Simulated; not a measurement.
Lu LXXI, configuration 2s1 (not the ground configuration). All-electron calculation, scalar-relativistic Kohn-Sham, LDA (Slater exchange, Perdew-Wang correlation), spin-polarised, spherical densities, finite nucleus; open shells are filled with parallel spins first (spin-orbit coupling, left out, can overturn this in heavy ions); Fermi nuclear charge, rms radius 5.37 fm. Program: a radial shooting solver on a logarithmic mesh with Libxc functionals.

Normalised radial functions P(r) = r R(r), r in bohr:

r,1s up,2s up,2p up
0.001133,1.8469,0.7095,0.0219
0.001499,2.2872,0.8756,0.0351
0.001983,2.8084,1.0697,0.0562
0.002624,3.4101,1.2894,0.0899
0.003472,4.0800,1.5256,0.1435
0.004593,4.7872,1.7593,0.2277
0.006078,5.4738,1.9561,0.3585
0.008106,6.0625,2.0620,0.5641
0.01073,6.3940,1.9912,0.8599
0.01419,6.3493,1.6532,1.2761
0.01878,5.8221,0.9602,1.8248
0.02484,4.8055,-0.1175,2.4813
0.03287,3.4520,-1.4777,3.1532
0.04349,2.0632,-2.8232,3.6584
0.05801,0.9418,-3.7068,3.7531
0.07676,0.3162,-3.6690,3.2618
0.1016,0.0691,-2.7506,2.2830
0.1344,0.0085,-1.4849,1.1994
0.1778,0.0005,-0.5310,0.4312
0.2352,0.0000,-0.1117,0.0938

1s up (empty): eigenvalue -73792 eV, 0 radial nodes, <r> = 0.0191 bohr, 90 % of the charge inside 0.0346 bohr. 2s up: eigenvalue -18704.2 eV, 1 radial node at r = 0.0242 bohr, <r> = 0.0765 bohr, 90 % of the charge inside 0.118 bohr. 2p up (empty): eigenvalue -17679.4 eV, 0 radial nodes, <r> = 0.0668 bohr, 90 % of the charge inside 0.108 bohr.

Run time: the run behind this needed 0.04 s on one thread (processor not recorded).
